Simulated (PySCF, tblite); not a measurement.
A set of runs on `[Br][Al]([Br])[C](=C)CC`; the geometry of each is named by its level. Settings lines and outputs come from a driver script.

C4H7AlBr2.
Bonds: C1–C2 (double), C2–C3, C3–C4, C2–Al5, Al5–Br6, Al5–Br7. Hydrogens: H8, H9 on C1; H10, H11 on C3; H12, H13, H14 on C4.

Step 1: GFN2-xTB geometry optimisation, gas phase (tblite 0.8.0) (from a force-field or distance-geometry start)
```json
{"job": {"kind": "relax", "xc": "GFN2-xTB", "basis": "xTB"}, "charge": 0, "multiplicity": 1}
```
```
step      E/eV     max force
  0    -583.86148    1.298
  1    -583.96283    1.080
  2    -584.03355    0.680
...
 68    -584.10535    0.020
 69    -584.10539    0.021
 70    -584.10542    0.012
 71    -584.10544    0.011
 72    -584.10545    0.010
```

Energy lowered by 5.6 kcal/mol over 72 steps; largest atomic force 0.010 eV/Å at the end. «max force» is the largest atomic force in eV/Å.

Hardware: one thread, Intel Xeon at 2.50 GHz (x86_64), no GPU, on a shared host.

Step 2: GFN2-xTB harmonic vibrations, gas phase (tblite 0.8.0) (on the GFN2-xTB geometry)
```json
{"job": {"kind": "ir", "xc": "GFN2-xTB", "basis": "xTB"}, "charge": 0, "multiplicity": 1}
```
```
(table of modes left out)
```

36 modes from 32 to 3053 cm⁻¹ (unscaled, harmonic); zero-point energy 61.9 kcal/mol; all wavenumbers are real at this level.

Hardware: Intel Xeon at 2.50 GHz, one thread, shared host.

Step 3: TDDFT PBE0/def2-SVPD, vertical, gas phase, core orbitals frozen in the response (PySCF 2.14.0, density-fitted response routines) (on the GFN2-xTB geometry)
```json
{"job": {"kind": "uv", "xc": "PBE0", "basis": "def2-SVPD", "nstates": 8, "ntriplets": 3}, "charge": 0, "multiplicity": 1}
```
```
...
Static polarisability (au): isotropic 116.986, principal 89.065 127.887 134.005
Singlet excitations
state   eV       nm        f      main configurations
  1   5.2892    234.4   0.00093   H-1->L 0.98
  2   5.4955    225.6   0.08392   H->L 0.92
  3   5.6238    220.5   0.00115   H-2->L 0.97
  4   5.8611    211.5   0.00495   H->L+1 0.96
  5   6.0509    204.9   0.02979   H-3->L 0.87, H-2->L+1 0.10
  6   6.2438    198.6   0.00962   H-5->L 0.58, H-4->L 0.29, H-1->L+1 0.09
  7   6.3329    195.8   0.09750   H-2->L+1 0.46, H-1->L+1 0.37
  8   6.3761    194.5   0.14761   H-2->L+1 0.38, H-1->L+1 0.36, H-5->L 0.13
Triplet excitations (Tamm-Dancoff, eV): 3.9175 4.7948 5.5258
```

HOMO -7.97 eV, LUMO -1.65 eV; lowest singlet 5.29 eV; lowest triplet 3.92 eV (Tamm–Dancoff); mean polarisability 117.0 au.

Time: 1.8 min; peak memory 0.94 GiB. Hardware: an Intel Xeon at 2.70 GHz with one thread, shared host with 64 logical CPUs at a one-minute load of 60.

Geometry of the electronic-property runs (GFN2-xTB):
```
atom  x, y, z in Å
C1     0.8897    0.1040   -1.7286
C2     0.4895    0.2692   -0.4688
C3    -0.9195    0.6580   -0.1042
C4    -1.6378   -0.5428    0.5047
Al5    1.7659   -0.0654    0.9998
Br6    3.7844   -0.9832    0.5620
Br7    1.2774    0.5532    3.1200
H8     1.8988   -0.2059   -1.9676
H9     0.2365    0.2676   -2.5757
H10   -0.8951    1.4654    0.6360
H11   -1.4620    1.0137   -0.9831
H12   -2.6153   -0.2578    0.8850
H13   -1.0503   -0.9473    1.3351
H14   -1.7627   -1.3292   -0.2365
```

 (This holds for the electronic-property runs.)

One conformer stands for the species.
